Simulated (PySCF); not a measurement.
# Substituent effects on chemical shifts

Parent skeleton `[F:1][CH2:2][CH2:3][CH:4]([SiH3:5])[SiH3:6]`; one hydrogen on atom 4 is replaced by X. Hydrogens on one atom are averaged.

[PySCF 2.14: shieldings: GIAO PBE0/pcSseg-1; structure optimised with GFN2-xTB; a single conformation; non-relativistic Hamiltonian; isolated molecule; one averaged value for each set of equivalent atoms]

References, each an isolated molecule treated in the same way: CFCl3 for ¹⁹F; ¹³C and ²⁹Si and ¹H vs TMS.

Parent (X = H): F1 -239.1, C2 90.2, C3 35.7, C4 2.7, Si5/Si6 -64.4, H(C2) 4.84, H(C3) 1.79, H(Si5)/H(Si6) 3.94 ppm. Effects are Δδ = δ(X) − δ(H), positive for deshielding.

Q: Give Δδ (ppm) for X = CHCl2, N=CH2, COOCH3, CH2SiH3, CN, CH2F, vinyl, OCH3, OCHO.

A: 
```
      X                       SMILES     F1    C2    C3     C4  Si5/Si6  H(C2)  H(C3)  H(Si5)/H(Si6)
  CHCl2  FCCC([SiH3])([SiH3])C(Cl)Cl   -6.0  -7.7  +1.7  +24.4     +4.2  +0.05  +0.25          +0.12
  N=CH2      C=NC([SiH3])([SiH3])CCF  -11.9  -9.3  -4.2  +48.9     +6.7  -0.09  +0.64          +0.03
 COOCH3  COC(=O)C([SiH3])([SiH3])CCF   -8.0  -3.5  -0.2  +24.0     +1.2  +0.03  +0.32          +0.15
CH2SiH3  FCCC([SiH3])([SiH3])C[SiH3]   -4.2  -2.3  +2.4   +9.0     +6.7  +0.18  +0.24          -0.03
     CN      N#CC([SiH3])([SiH3])CCF   -1.3  -4.6  +2.7   -2.4    +11.4  +0.29  +0.13          +0.19
   CH2F       FCCC([SiH3])([SiH3])CF   +0.8  -7.9  -2.5  +12.6     +0.3  +0.08  +0.23          -0.12
  vinyl      C=CC([SiH3])([SiH3])CCF   -0.6  -4.3  +6.5  +16.0     +8.7  -0.05  +0.09          +0.03
   OCH3       COC([SiH3])([SiH3])CCF  -16.0  -6.2  -1.5  +62.2     -1.5  +0.08  +0.49          +0.02
   OCHO     O=COC([SiH3])([SiH3])CCF   -1.7  -6.6  +7.3  +61.8     -3.9  +0.24  +0.32          +0.31
```

Q: Which position responds most, and to which substituents?

A: C4: from -2.4 ppm with CN to +62.2 ppm with OCH3.

Unscaled 19F shifts against computed CFCl3 carry errors that often reach 10 to 50 ppm.

Time and hardware: 10 timed runs behind this (PBE0/pcSseg-1 NMR shielding; inputs of 17 to 23 atoms) needed 22 s to 1.8 min of wall time each (median 68 s), on one thread of various AMD EPYC and Arm Neoverse processors. The hosts were shared with other jobs.
